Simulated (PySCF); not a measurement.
C5H7F, SMILES C#C[C@H](F)CC. Heavy atoms are numbered as in [CH:1]#[C:2][C@H:3]([F:4])[CH2:5][CH3:6]. Hydrogens are named by the atom that carries them.

The structure is a stationary point at B3LYP-D3(BJ)/def2-SVP. The structure was generated by enumeration; whether it is a known compound was not checked. One conformer was computed; it need not be the lowest.

All values below come from PySCF with PBE/def2-TZVP.

ESP charges are fitted to the potential on shells at 1.4 to 2.0 van der Waals radii. Atomic charges (e), one atom of each kind:

```json
[
 {"atom": "C1 (CH)", "Löwdin": "-0.08", "Mulliken": "-0.12", "meta-Löwdin": "-0.20", "ESP fit": "(withheld)", "IAO": "-0.22"},
 {"atom": "C2", "Löwdin": "-0.09", "Mulliken": "-0.06", "meta-Löwdin": "-0.05", "ESP fit": "0.09", "IAO": "-0.04"},
 {"atom": "C3 (CH)", "Löwdin": "-0.34", "Mulliken": "0.07", "meta-Löwdin": "0.19", "ESP fit": "(withheld)", "IAO": "0.16"},
 {"atom": "F4", "Löwdin": "0.13", "Mulliken": "-0.19", "meta-Löwdin": "-0.30", "ESP fit": "-0.20", "IAO": "-0.31"},
 {"atom": "C5 (CH2)", "Löwdin": "-0.27", "Mulliken": "-0.15", "meta-Löwdin": "-0.20", "ESP fit": "(withheld)", "IAO": "-0.26"},
 {"atom": "C6 (CH3)", "Löwdin": "-0.31", "Mulliken": "-0.39", "meta-Löwdin": "-0.35", "ESP fit": "-0.24", "IAO": "-0.43"},
 {"atom": "H on C1", "Löwdin": "0.13", "Mulliken": "0.16", "meta-Löwdin": "0.18", "ESP fit": "(withheld)", "IAO": "0.20"},
 {"atom": "H on C3", "Löwdin": "0.16", "Mulliken": "0.09", "meta-Löwdin": "0.13", "ESP fit": "(withheld)", "IAO": "0.16"},
 {"atom": "H on C5", "Löwdin": "0.15", "Mulliken": "0.10", "meta-Löwdin": "0.12", "ESP fit": "0.02", "IAO": "0.15"},
 {"atom": "H on C6", "Löwdin": "0.12", "Mulliken": "0.12", "meta-Löwdin": "0.12", "ESP fit": "0.06", "IAO": "0.15"}
]
```

### Question
Some entries are withheld; supply them. (An estimate is asked for; the answer gives what the named calculation found.)

### Answer

- C1 (CH), ESP fit: -0.48
- C3 (CH), ESP fit: 0.08
- C5 (CH2), ESP fit: 0.06
- H on C1, ESP fit: 0.32
- H on C3, ESP fit: 0.08

Computed Mayer and Wiberg (Löwdin basis) orders of the bonds:
```
bond   Mayer  Wiberg
-----  -----  ------
C1–C2   2.70    2.94
C2–C3   1.13    1.24
C3–F4   1.11    1.60
C3–C5   1.00    1.18
C5–C6   1.02    1.29
```
